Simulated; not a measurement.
Input (CCSD(T)/def2-TZVPP):

Input:
```yaml
crystal:
  periodic: [false, false, false]
  atoms:
    - {symbol: B, position_ang: [-0.25093035, -0.58363166, -0.60064539]}
    - {symbol: O, position_ang: [0.04786418, 0.26847182, 0.32810798]}
    - {symbol: H, position_ang: [0.87173832, 0.77038378, 0.37836311]}
basis:
  gaussian:
    orbitals: def2-TZVPP
magnetization: {spin_polarized: false}
correlation: {method: ccsd_t, electrons: outside_noble_gas}
```

Output:

```
Functional definition: HF
integrals: 0.05 GiB planned
480 factors; integrals over basis functions are off by at most 1.1e-3 eV
mean field: 0.11 GiB planned
mean field evaluation 1: about -2723.1980 eV, gradient 3.3e1 eV
mean field evaluation 2: about -2723.1992 eV, gradient 3.3e1 eV
mean field evaluation 4: about -2725.0895 eV, gradient 2.2e0 eV
mean field evaluation 8: about -2725.1107 eV, gradient 1.2e-4 eV
mean field evaluation 16: about -2725.1096 eV, gradient 4.3e-1 eV
mean field -2725.11074993 eV, -100.1459729135 hartree, gradient 1.8e-6 eV, S^2 0.000000; 0 other end points of the search recorded, 0 dependent functions left out
2 core orbitals not correlated
reference -2725.11074993 eV, -100.1459729135 hartree; 5, 5 occupied and 69, 69 virtual orbitals, 480 factors
second order -8.47539365 eV of doubles, -0.00000000 eV of singles
coupled cluster: 0.13 GiB planned
cycle   1  -8.55635008 eV  change   -8.1e-2 eV  update   7.7e-2
cycle   2  -8.81775315 eV  change   -2.6e-1 eV  update   2.9e-2
cycle   3  -8.89933599 eV  change   -8.2e-2 eV  update   1.6e-2
cycle   4  -8.88656187 eV  change    1.3e-2 eV  update   3.6e-3
cycle   5  -8.88765978 eV  change   -1.1e-3 eV  update   1.4e-3
cycle   6  -8.88766357 eV  change   -3.8e-6 eV  update   4.4e-4
cycle   7  -8.88748912 eV  change    1.7e-4 eV  update   1.5e-4
cycle   8  -8.88756530 eV  change   -7.6e-5 eV  update   6.4e-5
cycle   9  -8.88757462 eV  change   -9.3e-6 eV  update   1.9e-5
cycle  10  -8.88756511 eV  change    9.5e-6 eV  update   6.5e-6
perturbative correction -0.33534425 eV, -0.0123236740 hartree
Total energy: -2734.33365930 eV, -100.4849085812 hartree
```
